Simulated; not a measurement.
Reaction (formal exchange of groups at a Zn–C bond): `C[CH](Cl)[ZnH]` + `COCN` → `NC[O][ZnH]` + `CC(C)Cl`

Gas-phase electronic energies from the program, PBE0-D4/def2-TZVP geometries. CCSD(T)/CBS is the MP2 limit (def2-TZVPP, def2-QZVPP) plus CCSD(T) − MP2 in def2-TZVPP, frozen cores. This one scheme is used for every species. DFT in def2-TZVPP. B3LYP here is the variant with VWN-RPA as its local correlation; programs differ in this. Scalar relativity is left out up to krypton. Each species was taken in one conformer, which may not be the lowest.

`C[CH](Cl)[ZnH]`:

```xyz
9

C    -0.584   -0.218    1.002
C    -0.286   -0.045   -0.470
Cl   -0.917    1.573   -1.033
Zn    1.584    0.064   -1.057
H    -1.655   -0.126    1.211
H    -0.261   -1.213    1.324
H    -0.062    0.519    1.616
H    -0.857   -0.767   -1.055
H     3.037    0.213   -1.537
```

`COCN`:

Z-matrix (Å, degrees):
```
C
O 1 1.400
H 1 1.100 2 111.4
H 1 1.090 2 107.6 3 119.0
H 1 1.098 2 112.4 3 -122.0
C 2 1.415 1 113.6 3 55.3
N 6 1.428 2 116.9 1 70.1
H 6 1.091 2 104.6 1 -169.4
H 6 1.099 2 109.3 1 -53.1
H 7 1.011 6 111.6 2 54.6
H 7 1.010 6 112.9 2 -68.6
```

`NC[O][ZnH]`:

Cartesian coordinates in Å:
```
N 0.069 1.007 -0.752
C 0.950 0.362 0.182
O 0.471 -0.777 0.835
Zn -1.146 -1.471 0.588
H -0.166 0.431 -1.549
H -0.766 1.385 -0.325
H 1.224 1.110 0.936
H 1.862 0.095 -0.366
H -2.498 -2.143 0.452
```

`CC(C)Cl`:

Z-matrix (Å, degrees):
```
C
C 1 1.511
H 1 1.090 2 111.3
H 1 1.092 2 110.6 3 120.7
H 1 1.094 2 109.5 3 -120.0
C 2 1.511 1 113.3 3 -179.5
Cl 2 1.804 1 109.2 3 -57.5
H 2 1.091 1 110.2 3 56.5
H 6 1.092 2 110.6 1 58.8
H 6 1.094 2 109.5 1 -60.5
H 6 1.090 2 111.3 1 179.5
```

```
             level  ΔE (kJ/mol)  difference from CCSD(T)/CBS
            PBE-D4       -116.5                         11.7
           PBE0-D4       -118.8                          9.4
          B3LYP-D4       -120.1                          8.1
           ωB97X-V       -122.9                          5.3
           ωB97M-V       -121.2                          7.0
            B2PLYP       -125.1                          3.1
            r2SCAN       -125.2                          3.0
              PBE0       -118.3                          9.9
             B3LYP       -119.1                          9.1
    MP2/def2-TZVPP       -131.4                         -3.2
SCS-MP2/def2-TZVPP       -128.8                         -0.6
CCSD(T)/def2-TZVPP       -125.1                          3.1
     HF/def2-QZVPP       -127.8                          0.4
    MP2/def2-QZVPP       -134.1                         -5.9
      HF/CBS(def2)       -128.2                          0.0
    CCSD/CBS(def2)       -128.7                         -0.5
       CCSD(T)/CBS       -128.2                            0
```

Largest T1 diagnostic among the species: 0.016.

CCSD(T)/CBS has its own doubt, a few kJ/mol, so smaller differences from it don't rank the levels.

Wall-clock times of runs on species here (9 to 11 atoms): PBE-D4/def2-TZVPP single point (4 runs), 2.2 to 3.8 s each on 2 to 4 threads; B3LYP-D4/def2-TZVPP single point (4 runs), 3.9 to 6.5 s each on 2 to 4 threads; wB97M-V/def2-TZVPP single point (4 runs), 9 to 16 s each on 2 to 4 threads; PBE0-D4/def2-TZVP relaxation (4 runs), 19 to 61 s each on 2 to 4 threads; CCSD(T)/def2-QZVPP single point, 47 s on one NVIDIA H100 GPU, with 2 threads; CCSD(T)/def2-TZVPP single point (2 runs), 16 s to 6.8 min each on 2 threads, plus one NVIDIA H100 GPU for one of the runs. They ran on AMD EPYC 7R13 or Arm Neoverse V1. The hosts and some GPUs were shared, so the times are rough. The program was a development build.
